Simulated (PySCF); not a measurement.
Isomers of C8H11P.

All values: PBE0/pcSseg-1 (PySCF) at PBE0-D3(BJ)/def2-SVP geometries, gas phase, one conformer each.

(1) Rank by the lowest IAO charge on any atom, highest value first.
A. `[CH3:1][CH:2]([CH3:3])[c:4]1[cH:5][cH:6][cH:7][cH:8][p:9]1` with C1–C2–C4–C5 -122°
B. `[CH:1]#[C:2][CH2:3][P:4]1[CH2:5][CH2:6][CH:7]=[C:8]1[CH3:9]` with C2–C3–P4–C5 -165°, C3–P4–C5–C6 82°, P4–C5–C6–C7 20°, C5–C6–C7–C8 -15°, C3–P4–C8–C7 -90°
C. `[CH2:1]=[CH:2][c:3]1[cH:4][pH:5][c:6]([CH3:7])[c:8]1[CH3:9]` with C1–C2–C3–C4 -28°

(2) Rank by HOMO–LUMO gap, lowest first.
A. `[CH2:1]=[CH:2][P:3]1[CH:4]=[CH:5][CH:6]([CH3:7])[CH:8]=[CH:9]1` with C1–C2–P3–C4 129°, C2–P3–C4–C5 120°, C4–C5–C6–C7 110°, C5–C6–C8–C9 16°, C2–P3–C9–C8 -120°
B. `[CH2:1]=[CH:2][c:3]1[cH:4][pH:5][c:6]([CH3:7])[c:8]1[CH3:9]` with C1–C2–C3–C4 -28°
C. `[CH:1]#[C:2][CH2:3][P:4]1[CH2:5][CH2:6][CH:7]=[C:8]1[CH3:9]` with C2–C3–P4–C5 -165°, C3–P4–C5–C6 82°, P4–C5–C6–C7 20°, C5–C6–C7–C8 -15°, C3–P4–C8–C7 -90°

Answers

(1) A (-0.407 e), C (-0.422 e), B (-0.447 e).

(2) B (4.87 eV), A (5.51 eV), C (6.38 eV).

All values together:

```csv
SMILES,μ (D),HOMO (eV),LUMO (eV),lowest IAO charge (e),highest IAO charge (e),lowest Hirshfeld charge (e),highest Hirshfeld charge (e)
C#CCP1CCC=C1C,1.70,-6.43,-0.05,-0.447 (C),+0.486 (P),-0.126 (C),+0.149 (P)
C=Cc1c[pH]c(C)c1C,1.22,-6.17,-1.30,-0.422 (C),+0.414 (P),-0.118 (C),+0.115 (P)
C=CP1C=CC(C)C=C1,1.30,-6.18,-0.67,-0.403 (C),+0.539 (P),-0.113 (C),+0.145 (P)
CC(C)c1ccccp1,1.47,-6.94,-1.43,-0.407 (C),+0.331 (P),-0.119 (C),+0.092 (P)
```

Conformers: `[CH:1]#[C:2][CH2:3][P:4]1[CH2:5][CH2:6][CH:7]=[C:8]1[CH3:9]` with C2–C3–P4–C5 -165°, C3–P4–C5–C6 82°, P4–C5–C6–C7 20°, C5–C6–C7–C8 -15°, C3–P4–C8–C7 -90°; `[CH2:1]=[CH:2][c:3]1[cH:4][pH:5][c:6]([CH3:7])[c:8]1[CH3:9]` with C1–C2–C3–C4 -28°; `[CH2:1]=[CH:2][P:3]1[CH:4]=[CH:5][CH:6]([CH3:7])[CH:8]=[CH:9]1` with C1–C2–P3–C4 129°, C2–P3–C4–C5 120°, C4–C5–C6–C7 110°, C5–C6–C8–C9 16°, C2–P3–C9–C8 -120°; `[CH3:1][CH:2]([CH3:3])[c:4]1[cH:5][cH:6][cH:7][cH:8][p:9]1` with C1–C2–C4–C5 -122°.

Timing: 4 timed runs behind this (PBE0/pcSseg-1 NMR shielding; inputs of 20 atoms) took 39 to 72 s of wall time each, on one thread of Arm Neoverse V1 or Arm Neoverse V2 (where recorded). Some hosts were shared, so the times are rough.
